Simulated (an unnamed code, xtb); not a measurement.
# Two structures of CH2AlGaN

Structure X is a doublet given by its coordinates and structure Y is a doublet given by its coordinates. Both are isolated molecules in the gas phase, relaxed with r2SCAN-D4/def2-SVP.

X (Å):

```yaml
atoms:
  - { symbol: C, position_ang: [-2.1942, -0.4173, 0.6901] }
  - { symbol: Al, position_ang: [-0.7389, -2.9198, -0.2244] }
  - { symbol: Ga, position_ang: [0.2400, -0.5022, 0.9110] }
  - { symbol: N, position_ang: [-1.9011, -1.4941, 0.2612] }
  - { symbol: H, position_ang: [-0.4887, -2.9994, -1.7850] }
  - { symbol: H, position_ang: [-0.7633, -4.1102, 0.8181] }
```

Close contacts (Å): C1–Ga3 2.45, C1–N4 1.20, Al2–Ga3 2.84, Al2–N4 1.90, Ga3–N4 2.45, Al2–H5 1.58, Al2–H6 1.58.

Y (Å):

```csv
atom,x (Å),y (Å),z (Å)
C,-0.3113,-2.5043,-0.7844
Al,-1.7012,-2.6095,0.6415
Ga,0.0759,-0.3433,0.2222
N,0.5653,-1.9447,-1.3587
H,-3.1678,-2.3111,0.1246
H,-1.2639,-3.4747,1.8937
```

Close contacts (Å): C1–Al2 1.99, C1–Ga3 2.42, C1–N4 1.19, Al2–Ga3 2.91, Ga3–N4 2.30, Al2–H5 1.58, Al2–H6 1.58.

Energies in hartree; the thermal terms are from r2SCAN-D4/def2-SVP harmonic frequencies (ideal gas, rigid rotor, one conformer each, 298.15 K, 1 atm) and include the zero-point energy:

|  | X | Y |
| --- | --- | --- |
| E, CCSD(T)/def2-SVP | −2258.799808 | −2258.804523 |
| E, MP2/def2-SVP | −2258.755912 | −2258.763349 |
| E, MP2/def2-TZVPP | −2259.285784 | −2259.293145 |
| zero-point energy | 0.020972 | 0.021257 |
| H(298 K) − E | 0.028300 | 0.028460 |
| G(298 K) − E | −0.010473 | −0.010033 |

Question: Correct the CCSD(T) difference for the basis set by the MP2 change, then work out ΔE, ΔE₀, ΔH and ΔG for X → Y in kcal/mol (1 Eh = 627.51 kcal/mol) and the equilibrium ratio [Y]/[X].

Answer: 1. Differences Y − X: CCSD(T) −0.004715, MP2 in the small set −0.007437, MP2 in the large set −0.007361 Eh.
2. ΔE = −0.004715 + (−0.007361 − (−0.007437)) = −0.004639 Eh = −2.91 kcal/mol.
3. ΔE₀ = ΔE + ΔZPE = −0.004639 + (+0.000285) Eh = −2.73 kcal/mol.
4. ΔH = ΔE + (+0.000160) Eh = −2.81 kcal/mol.
5. ΔG = ΔE + (+0.000440) Eh = −2.63 kcal/mol, so ΔS = (ΔH − ΔG)/T = −2.5 J/(mol K).
6. kT = 0.9442 mEh, so K = [Y]/[X] = exp(−ΔG/kT) = exp(+4.45) ≈ 85.

Structure Y is favoured at this temperature. An error of 1 kcal/mol in ΔG would change K by a factor of 5.4. HF/def2-SVP gave ΔE the other sign. Mirror images and further conformers aren't counted.

Other levels gave ΔE = −3.5 (r2SCAN-D4/def2-SVP); +1.6 (HF/def2-SVP); −4.7 (MP2/def2-SVP); −3.0 (CCSD(T)/def2-SVP) kcal/mol. Open shells are spin-unrestricted. The correlated steps freeze 16 core orbitals; the filled d shell of Ga is correlated, in a basis made for valence electrons. Programs: unnamed code.

The unnamed code was a development build.
